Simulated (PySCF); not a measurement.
A survey of 29Si NMR shifts

Level of theory: GFN2-xTB structure, shieldings: GIAO PBE0/pcSseg-1, in PySCF 2.14.0 with density-fitted response routines (relativity neglected, rapidly exchanging positions averaged, one conformer, gas phase).

Shieldings were converted by a linear fit to measured shifts: 29Si: δ = 279.94 − 0.822σ (rms 8.9 ppm, 72 shifts, 25.8 ppm with the 6 outliers that the fit left out vs TMS, solution or neat liquid). A few per cent of atoms miss by over 2 rms, more outside the fitted compound classes.

**Question.** Give the 29Si shifts of `CN(C)[SiH2]OCC(=O)O`, `C=C/C([SiH2][SiH2]N)=C(\[SiH3])Cl`, `C=C/C([SiH2][SiH2]N)=C(/[SiH3])Cl`, `CC#C[Si@@H](C)N([SiH3])[SiH2]Cl`, `C[C@@H](OC=O)O[Si@H](C)N`, `C=C/C=C/[SiH2]N([SiH3])[SiH2]Cl`, `N#CC[SiH2][C@@H](C[SiH3])[SiH2]Cl`.

**Answer.** 
```json
{"compound": "CN(C)[SiH2]OCC(=O)O", "environment": "silicon bonded to N, O, 2 H", "δ (ppm)": "-29.6"}
{"compound": "[CH2:1]=[CH:2]/[C:3]([SiH2:4][SiH2:5][NH2:6])=[C:7](\\[SiH3:8])[Cl:9]", "environment": "Si5: silicon bonded to N, Si, 2 H", "δ (ppm)": "-56.5"}
{"compound": "[CH2:1]=[CH:2]/[C:3]([SiH2:4][SiH2:5][NH2:6])=[C:7](\\[SiH3:8])[Cl:9]", "environment": "Si8: silicon bonded to C, 3 H", "δ (ppm)": "-71.2"}
{"compound": "[CH2:1]=[CH:2]/[C:3]([SiH2:4][SiH2:5][NH2:6])=[C:7](\\[SiH3:8])[Cl:9]", "environment": "Si4: silicon bonded to C, Si, 2 H", "δ (ppm)": "-75.1"}
{"compound": "[CH2:1]=[CH:2]/[C:3]([SiH2:4][SiH2:5][NH2:6])=[C:7](/[SiH3:8])[Cl:9]", "environment": "Si5: silicon bonded to N, Si, 2 H", "δ (ppm)": "-48.0"}
{"compound": "[CH2:1]=[CH:2]/[C:3]([SiH2:4][SiH2:5][NH2:6])=[C:7](/[SiH3:8])[Cl:9]", "environment": "Si8: silicon bonded to C, 3 H", "δ (ppm)": "-61.8"}
{"compound": "[CH2:1]=[CH:2]/[C:3]([SiH2:4][SiH2:5][NH2:6])=[C:7](/[SiH3:8])[Cl:9]", "environment": "Si4: silicon bonded to C, Si, 2 H", "δ (ppm)": "-71.5"}
{"compound": "[CH3:1][C:2]#[C:3][Si@@H:4]([CH3:5])[N:6]([SiH3:7])[SiH2:8][Cl:9]", "environment": "Si8: silicon bonded to Cl, N, 2 H", "δ (ppm)": "-24.4"}
{"compound": "[CH3:1][C:2]#[C:3][Si@@H:4]([CH3:5])[N:6]([SiH3:7])[SiH2:8][Cl:9]", "environment": "Si4: silicon bonded to 2 C, N, H", "δ (ppm)": "-34.6"}
{"compound": "[CH3:1][C:2]#[C:3][Si@@H:4]([CH3:5])[N:6]([SiH3:7])[SiH2:8][Cl:9]", "environment": "Si7: silicon bonded to N, 3 H", "δ (ppm)": "-45.4"}
{"compound": "C[C@@H](OC=O)O[Si@H](C)N", "environment": "silicon bonded to C, N, O, H", "δ (ppm)": "-16.5"}
{"compound": "[CH2:1]=[CH:2]/[CH:3]=[CH:4]/[SiH2:5][N:6]([SiH3:7])[SiH2:8][Cl:9]", "environment": "Si8: silicon bonded to Cl, N, 2 H", "δ (ppm)": "-20.0"}
{"compound": "[CH2:1]=[CH:2]/[CH:3]=[CH:4]/[SiH2:5][N:6]([SiH3:7])[SiH2:8][Cl:9]", "environment": "Si5: silicon bonded to C, N, 2 H", "δ (ppm)": "-30.2"}
{"compound": "[CH2:1]=[CH:2]/[CH:3]=[CH:4]/[SiH2:5][N:6]([SiH3:7])[SiH2:8][Cl:9]", "environment": "Si7: silicon bonded to N, 3 H", "δ (ppm)": "-49.4"}
{"compound": "[N:1]#[C:2][CH2:3][SiH2:4][C@@H:5]([CH2:6][SiH3:7])[SiH2:8][Cl:9]", "environment": "Si8: silicon bonded to C, Cl, 2 H", "δ (ppm)": "-23.1"}
{"compound": "[N:1]#[C:2][CH2:3][SiH2:4][C@@H:5]([CH2:6][SiH3:7])[SiH2:8][Cl:9]", "environment": "Si4: silicon bonded to 2 C, 2 H", "δ (ppm)": "-34.7"}
{"compound": "[N:1]#[C:2][CH2:3][SiH2:4][C@@H:5]([CH2:6][SiH3:7])[SiH2:8][Cl:9]", "environment": "Si7: silicon bonded to C, 3 H", "δ (ppm)": "-65.0"}
```

**Question.** Order these by 29Si shift, lowest first.
A. CN(C)[Si@H](O)CC(=O)O
B. CO[Si@@H](N)O[C@H](C)C=O
C. N#CC[C@H]1[SiH2]C=CS1

**Answer.** B (-41.3 ppm, silicon bonded to N, 2 O, H), A (-29.0 ppm, silicon bonded to C, N, O, H), C (-17.6 ppm, silicon bonded to 2 C, 2 H, in a 5-membered ring).

Timing: 10 timed runs behind this (PBE0/pcSseg-1 NMR shielding; inputs of 15 to 21 atoms) needed 46 to 80 s of wall time each (median 65 s), on one thread of Arm Neoverse N1 or Arm Neoverse V1. The hosts were shared, so the times are rough.
